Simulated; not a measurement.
`N[SiH]([SiH3])CCl` + NH₃ → `N[SiH](N)[SiH3]` + `CCl`  (ligand exchange at the Si–C bond)

Calculated with an electronic-structure code (gas phase, PBE0-D4/def2-TZVP geometries, no zero-point term in ΔE). CCSD(T)/CBS is the MP2 limit (def2-TZVPP, def2-QZVPP) plus CCSD(T) − MP2 in def2-TZVPP, frozen cores. This one scheme is used for every species. Functionals use def2-TZVPP. B3LYP here is the variant with VWN-RPA as its local correlation; programs differ in this. Each species was taken in one conformer, which may not be the lowest.

`N[SiH]([SiH3])CCl`:

Cartesian coordinates in Å:
```
N 0.040 -1.945 0.310
Si 0.512 -0.297 0.209
Si -1.129 1.046 1.210
C 0.780 0.305 -1.567
Cl 1.229 2.036 -1.511
H -0.903 -2.254 0.153
H 0.702 -2.700 0.254
H 1.827 -0.165 0.892
H -0.667 2.442 1.416
H -2.346 1.071 0.349
H -1.512 0.468 2.528
H -0.121 0.221 -2.176
H 1.588 -0.228 -2.069
```

NH₃:

```xyz
4

N     0.216    0.143   -0.112
H    -0.606    0.725   -0.004
H    -0.053   -0.645   -0.689
H     0.443   -0.223    0.804
```

`N[SiH](N)[SiH3]`:

Z-matrix (Å, degrees):
```
Si
N 1 1.715
Si 1 2.353 2 105.3
N 1 1.717 2 107.8 3 124.4
H 1 1.496 2 116.7 3 -120.4
H 2 1.006 1 121.1 3 31.9
H 2 1.008 1 120.6 3 -178.7
H 3 1.490 1 110.5 2 -170.0
H 3 1.492 1 112.4 2 -49.8
H 3 1.491 1 110.9 2 70.5
H 4 1.006 1 120.0 2 149.1
H 4 1.007 1 121.2 2 -62.6
```

`CCl`:

Z-matrix (Å, degrees):
```
C
Cl 1 1.773
H 1 1.088 2 108.6
H 1 1.087 2 108.7 3 -120.0
H 1 1.088 2 108.7 3 120.0
```

| level | ΔE (kcal/mol) | difference from CCSD(T)/CBS |
| --- | --- | --- |
| PBE-D4 | -13.1 | 1.0 |
| r2SCAN-D4 | -14.7 | -0.6 |
| PBE0-D4 | -13.7 | 0.4 |
| B3LYP-D4 | -14.6 | -0.5 |
| ωB97X-V | -14.4 | -0.3 |
| ωB97M-V | -14.2 | -0.1 |
| B2PLYP | -15.6 | -1.5 |
| PBE | -14.2 | -0.1 |
| r2SCAN | -15.0 | -0.9 |
| PBE0 | -14.7 | -0.6 |
| B3LYP | -16.3 | -2.2 |
| HF/def2-TZVPP | -18.3 | -4.2 |
| MP2/def2-TZVPP | -14.1 | 0.0 |
| SCS-MP2/def2-TZVPP | -14.9 | -0.8 |
| CCSD/def2-TZVPP | -14.8 | -0.7 |
| CCSD(T)/def2-TZVPP | -14.1 | 0.0 |
| HF/def2-QZVPP | -18.5 | -4.4 |
| MP2/def2-QZVPP | -14.2 | -0.1 |
| SCS-MP2/def2-QZVPP | -15.0 | -0.9 |
| HF/CBS(def2) | -18.5 | -4.4 |
| MP2/CBS(def2) | -14.1 | 0.0 |
| CCSD/CBS(def2) | -14.7 | -0.6 |
| CCSD(T)/CBS | -14.1 | 0 |

Largest T1 diagnostic among the species: 0.011.

The D4 term adds +1.7 kcal/mol with B3LYP and +1.0 kcal/mol with PBE0; it sums over pairs of atoms, weighted by their polarisabilities, and B3LYP, whose exchange is more repulsive, gets the larger term. In def2-TZVPP, CCSD(T) changes the Hartree–Fock value by +4.1 kcal/mol (the triples alone add +0.7 kcal/mol) and MP2 changes it by +4.1 kcal/mol.

CCSD(T)/CBS has its own doubt, a few kJ/mol and more with outer-core shells, so smaller differences from it don't rank the levels.

Wall-clock times of runs on species here (4 to 13 atoms): PBE-D4/def2-TZVPP single point (4 runs), 1.1 to 3.7 s each on 2 to 4 threads; B3LYP-D4/def2-TZVPP single point (4 runs), 0.83 to 6 s each on 2 to 4 threads; wB97X-V/def2-TZVPP single point (4 runs), 1.9 to 9.5 s each on 2 to 4 threads; PBE0-D4/def2-TZVP vibrational analysis (3 runs), 7.5 s to 2.1 min each on 2 to 4 threads; CCSD(T)/def2-QZVPP single point (2 runs), 10 to 28 s each on 2 threads; CCSD(T)/def2-TZVPP single point (4 runs), 1.6 s to 2.3 min each on 2 to 4 threads. They ran on AMD EPYC 7R13 or AMD EPYC 9R45 (where recorded). Some hosts were shared, and the program was a development build.
